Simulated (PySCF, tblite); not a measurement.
Isomers of C5H8N2O2Si, one GFN2-xTB conformer each. Single-point energies are computed at PBE0/pcSseg-1 (PySCF, gas phase, no added dispersion term), electronic only.

```tsv
SMILES	GFN2-xTB relative energy (kJ/mol)
[H]/N=C\C(=C)O[Si@H](C#N)OC	199.3
COC(=O)c1cncn1[SiH3]	0.0
C=CCc1nc(O[SiH3])no1	112.0
C=Cc1nc(OC[SiH3])no1	288.0
[H]/N=C/C(=C/C#N)O[SiH2]OC	137.0
C=Cc1nc(CO[SiH3])no1	157.5
N#CC[C@@H]1C[Si@@H](C(N)=O)O1	227.2
```

Conformers: `[H]/[N:4]=[CH:3]\[C:2](=[CH2:1])[O:5][Si@H:6]([C:7]#[N:8])[O:9][CH3:10]` with C1–C2–C3–N4 179°, C1–C2–O5–Si6 115°, C2–O5–Si6–C7 -155°, O5–Si6–O9–C10 168°; `[CH3:1][O:2][C:3](=[O:4])[c:5]1[cH:6][n:7][cH:8][n:9]1[SiH3:10]` with C1–O2–C3–O4 0°, O2–C3–C5–C6 0°; `[CH2:1]=[CH:2][CH2:3][c:4]1[n:5][c:6]([O:7][SiH3:8])[n:9][o:10]1` with C1–C2–C3–C4 116°, C2–C3–C4–N5 86°, N5–C6–O7–Si8 0°; `[CH2:1]=[CH:2][c:3]1[n:4][c:5]([O:6][CH2:7][SiH3:8])[n:9][o:10]1` with C1–C2–C3–N4 -179°, N4–C5–O6–C7 180°, C5–O6–C7–Si8 180°; `[H]/[N:7]=[CH:6]/[C:5]([O:4][SiH2:3][O:2][CH3:1])=[CH:8]/[C:9]#[N:10]` with C1–O2–Si3–O4 -178°, O2–Si3–O4–C5 -53°, Si3–O4–C5–C6 55°, O4–C5–C6–N7 179°; `[CH2:1]=[CH:2][c:3]1[n:4][c:5]([CH2:6][O:7][SiH3:8])[n:9][o:10]1` with C1–C2–C3–N4 2°, N4–C5–C6–O7 -41°, C5–C6–O7–Si8 33°; `[N:1]#[C:2][CH2:3][C@@H:4]1[CH2:5][Si@@H:6]([C:7]([NH2:8])=[O:9])[O:10]1` with C2–C3–C4–C5 -68°, C5–Si6–C7–N8 72°, Si6–C7–N8–H 8° and 177°, C3–C4–C5–Si6 -108°, C4–C5–Si6–C7 -116°, C5–Si6–O10–C4 8°, C3–C4–O10–Si6 110°.

Q: What does PBE0/pcSseg-1 give for the same structures?

A: 
| SMILES | PBE0/pcSseg-1 E (Eh) | PBE0/pcSseg-1 (kJ/mol) | GFN2-xTB (kJ/mol) | point group |
| --- | --- | --- | --- | --- |
| COC(=O)c1cncn1[SiH3] | -744.12400 | 0.0 | 0.0 | Cs |
| N#CC[C@@H]1C[Si@@H](C(N)=O)O1 | -744.11128 | 33.4 | 227.2 | C1 |
| [H]/N=C\C(=C)O[Si@H](C#N)OC | -744.10452 | 51.1 | 199.3 | C1 |
| [H]/N=C/C(=C/C#N)O[SiH2]OC | -744.08990 | 89.5 | 137.0 | C1 |
| C=CCc1nc(O[SiH3])no1 | -744.05433 | 182.9 | 112.0 | C1 |
| C=Cc1nc(CO[SiH3])no1 | -744.04608 | 204.6 | 157.5 | C1 |
| C=Cc1nc(OC[SiH3])no1 | -744.01397 | 288.9 | 288.0 | – |

Both levels put the same isomer lowest; measured from each level's own lowest isomer, the values differ by up to 193.8 kJ/mol (N#CC[C@@H]1C[Si@@H](C(N)=O)O1: 227.2 against 33.4). As drawn, the lowest has a C=O bond and a C(=O)–O unit, which the highest lacks; the highest has an N–O linkage, an Si–C bond and a C=C bond outside aromatic rings, which the lowest lacks.

Q: Which frontier levels, dipoles and rotational constants go with these structures?

A: 
```json
{"SMILES": "COC(=O)c1cncn1[SiH3]", "HOMO (eV, PBE0/pcSseg-1)": "-7.21", "LUMO (eV)": "-1.30", "dipole (D)": "2.79", "A, B, C (MHz)": "1808, 996.5, 650.4"}
{"SMILES": "N#CC[C@@H]1C[Si@@H](C(N)=O)O1", "HOMO (eV, PBE0/pcSseg-1)": "-7.36", "LUMO (eV)": "-1.14", "dipole (D)": "3.25", "A, B, C (MHz)": "3884, 501.8, 487.1"}
{"SMILES": "[H]/N=C\\C(=C)O[Si@H](C#N)OC", "HOMO (eV, PBE0/pcSseg-1)": "-7.69", "LUMO (eV)": "-1.48", "dipole (D)": "2.46", "A, B, C (MHz)": "1612, 835.4, 574.6"}
{"SMILES": "[H]/N=C/C(=C/C#N)O[SiH2]OC", "HOMO (eV, PBE0/pcSseg-1)": "-7.29", "LUMO (eV)": "-2.29", "dipole (D)": "7.12", "A, B, C (MHz)": "1663, 700.3, 504.5"}
{"SMILES": "C=CCc1nc(O[SiH3])no1", "HOMO (eV, PBE0/pcSseg-1)": "-7.63", "LUMO (eV)": "-0.78", "dipole (D)": "3.28", "A, B, C (MHz)": "2746, 576.7, 512.3"}
{"SMILES": "C=Cc1nc(CO[SiH3])no1", "HOMO (eV, PBE0/pcSseg-1)": "-7.85", "LUMO (eV)": "-2.07", "dipole (D)": "3.01", "A, B, C (MHz)": "1811, 861.0, 602.3"}
{"SMILES": "C=Cc1nc(OC[SiH3])no1", "HOMO (eV, PBE0/pcSseg-1)": "-7.41", "LUMO (eV)": "-1.78", "dipole (D)": "0.88", "A, B, C (MHz)": "6126, 440.3, 413.8"}
```

Q: What happens when harmonic zero-point energies from GFN2-xTB frequencies are added?

A: 
```json
{"SMILES": "COC(=O)c1cncn1[SiH3]", "ZPE (kJ/mol)": "329.2", "electronic (kJ/mol)": "0.0", "with ZPE (kJ/mol)": "0.0"}
{"SMILES": "N#CC[C@@H]1C[Si@@H](C(N)=O)O1", "ZPE (kJ/mol)": "336.5", "electronic (kJ/mol)": "33.4", "with ZPE (kJ/mol)": "40.6"}
{"SMILES": "[H]/N=C\\C(=C)O[Si@H](C#N)OC", "ZPE (kJ/mol)": "329.5", "electronic (kJ/mol)": "51.1", "with ZPE (kJ/mol)": "51.5"}
{"SMILES": "[H]/N=C/C(=C/C#N)O[SiH2]OC", "ZPE (kJ/mol)": "324.1", "electronic (kJ/mol)": "89.5", "with ZPE (kJ/mol)": "84.4"}
{"SMILES": "C=CCc1nc(O[SiH3])no1", "ZPE (kJ/mol)": "325.6", "electronic (kJ/mol)": "182.9", "with ZPE (kJ/mol)": "179.3"}
{"SMILES": "C=Cc1nc(CO[SiH3])no1", "ZPE (kJ/mol)": "324.7", "electronic (kJ/mol)": "204.6", "with ZPE (kJ/mol)": "200.0"}
{"SMILES": "C=Cc1nc(OC[SiH3])no1", "ZPE (kJ/mol)": "322.1", "electronic (kJ/mol)": "288.9", "with ZPE (kJ/mol)": "281.7"}
```

The zero-point energies span 14.4 kJ/mol. The order is unchanged.

Wall times with 18 atoms in the input: PBE0/pcSseg-1 NMR shielding in PySCF (7 runs), 44 s to 2.2 min each. They ran on one thread of various Arm Neoverse and Intel Xeon processors. Each time covers all that its run computed. The hosts were shared with other jobs.
